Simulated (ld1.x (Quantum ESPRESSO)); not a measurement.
**Before and after: RRKJ potential for curium**

* Element: curium
* Generator: ld1.x (Quantum ESPRESSO) 7.5
* Type: norm-conserving RRKJ (Kleinman–Bylander form)
* Functional: PBE
* Relativity: scalar-relativistic
* Frozen core: [Xe] 4f14 5d10
* Valence charge: 18
* Reference configuration: 5f7 6s2 6p6 6d1 7s2 7p0
* Partial waves: 6p (bound): rc 2.90 bohr; 6d (bound): rc 3.35 bohr; 5f (bound): rc 1.30 bohr; 6s (bound): rc 1.30 bohr
* Local potential: the s channel
* Core correction: none
* rho0: 0.001

Occupied shells without a wave of their own: 7s. They enter only through the test configuration that unscreens the potential.

All-electron outer shells of the reference configuration (PBE, scalar-relativistic, ld1.x):

```
shell  level (eV)  outermost node (bohr)  outermost maximum (bohr)
   5p     -247.49                   0.38                      0.65
   5d     -121.04                   0.40                      0.73
   6s      -56.05                   0.72                      1.23
   6p      -25.95                   0.82                      1.49
   5f       -6.80                   0.40                      0.91
   7s       -4.53                   1.60                      3.23
   6d       -2.01                   0.98                      2.25
   7p       -1.11                   2.06                      4.82
```

Change: all radii scaled by about 1.15 (s 1.50, p 3.36, d 3.86, f 1.50 bohr).

Cutoffs: the cutoffs (Ry, on a coarse ladder) from which the occupation-weighted sum of valence levels, in a spherical-Bessel basis at the reference potential, stays within 10 and 1 mRy of its value at 400 Ry; they do not see the model core or the augmentation charge, which bear on the density cutoff. Errors are all-electron minus pseudo energies relative to the spin-unpolarised reference configuration.

Problem. How do hardness, ghosts and transferability respond?

Solution. The potential gets softer (120 Ry and 140 Ry → 100 Ry and 140 Ry); of the 7 tests that both files solve, the error grows in 3 and shrinks in 2 by more than 15 % and 0.3 meV (median size 104.1 → 233.6 meV); neither file shows a bound ghost. A larger radius leaves more room for a smooth pseudo-wave, so fewer plane waves are needed.

| quantity | base | changed |
| --- | --- | --- |
| cutoff, loose | 120 Ry | 100 Ry |
| cutoff, tight | 140 Ry | 140 Ry |
| loose cutoff by channel (10 mRy a level) | p 12 Ry, d 8 Ry, f 100 Ry, s 55 Ry | p 10 Ry, d 8 Ry, f 80 Ry, s 55 Ry |
| bound ghosts | none | none |
| largest miss of a reference level, eV | 0.08 | 0.09 |
| error for 5f7 6s2 6p6 6d1 7s1 7p0, meV [ΔE 7.14 eV] | -102 | -125 |
| error for 5f7 6s2 6p6 6d1 7s0 7p0, meV [ΔE 19.97 eV] | -261 | -332 |
| error for 5f7 6s2 6p6 6d0 7s0 7p0, meV [ΔE 38.71 eV] | -340 | -383 |
| error for 5f7 6s2 6p6 6d1 7s0 7p1, meV [ΔE 11.62 eV] | -104 | -234 |
| error for 5f6 6s2 6p6 6d0 7s0 7p0, meV [ΔE 77.06 eV] | -266 | -285 |
| error for 5f6 6s2 6p6 6d2 7s2 7p0, meV [ΔE 6.30 eV] | +42 | -6.6 |
| error for 5f7 6s2 6p6 6d0 7s2 7p1, meV [ΔE 1.35 eV] | +76 | +40 |

Base: The 7s level has no wave, so the channel is fitted at the deeper level alone: the likely source of the large errors. Changed file: The 7s level has no wave, so the channel is fitted at the deeper level alone: the likely source of the large errors.

Of two timed runs behind this, the shorter needed 2.8 s of wall time and the longer 2.9 s, on one thread (processor not recorded).
